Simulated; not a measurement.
Energy profile

The step: CH₇NSi ([CH3][SiH2][NH2]) + HCl → SiNH₄Cl ([NH2][SiH2][Cl]) + CH₄; bonds formed: Si1–Cl7, C2–H6; bonds broken: Si1–C2, H6–Cl7 (atoms numbered as in the saddle structure below).

```
12
angstrom
Si -0.1975 -0.3121 -0.7312
C 0.7790 -0.5844 1.1271
H -1.1824 -1.3967 -0.8282
H 1.0487 -0.7595 -1.4207
N -0.3971 1.2408 -1.3378
H -0.3949 -0.1155 1.0847
Cl -2.0226 0.5081 1.0507
H 0.9904 -1.6304 0.9025
H 1.6249 0.0637 0.9060
H 0.5880 -0.5259 2.2056
H 0.2871 1.6566 -1.9463
H -1.1234 1.8554 -1.0124
```

Electronic energies by CCSD(T) at an estimated basis limit (MP2 extrapolated from triple and quadruple zeta, plus CCSD(T) − MP2 in triple zeta), on PBE0-D4/def2-TZVP structures; CH$_{8}$ClNSi, closed shell; no counterpoise correction. Basis: def2-TZVPP and def2-QZVPP; cores frozen in the correlated methods. Extrapolation: Hartree–Fock as exp(−7.88 √X), correlation as X^−2.97.

Question: Give the profile in kcal/mol, counted from the separated reactants. (To be estimated.)

Answer: The calculation gives:
```json
{"point": "separated: CH$_{7}$NSi (linked as [CH3][SiH2][NH2]; Si1, C2, H3, H4, N5, H8, H9, H10, H11, H12; singlet) + HCl (H6, Cl7; singlet)", "kcal/mol": "0.00"}
{"point": "start structure", "kcal/mol": "-2.76"}
{"point": "saddle", "kcal/mol": "31.13"}
{"point": "end structure", "kcal/mol": "-29.59"}
{"point": "separated: SiNH$_{4}$Cl (linked as [NH2][SiH2][Cl]; Si1, H3, H4, N5, Cl7, H11, H12; singlet) + CH$_{4}$ (C2, H6, H8, H9, H10; singlet)", "kcal/mol": "-28.02"}
```

The T1 diagnostic stays at or below 0.011.

For scale, one of the runs: CCSD(T)/def2-TZVPP, 258 basis functions, launched by `dft run in.yaml --threads 4 --pin off --events-out ev --progress --plain --max-ram 9574MiB`. The run took 77 s on 4 CPU threads of an Intel Xeon Platinum 8488C (shared host), with 5.7 GiB of host memory at its peak.
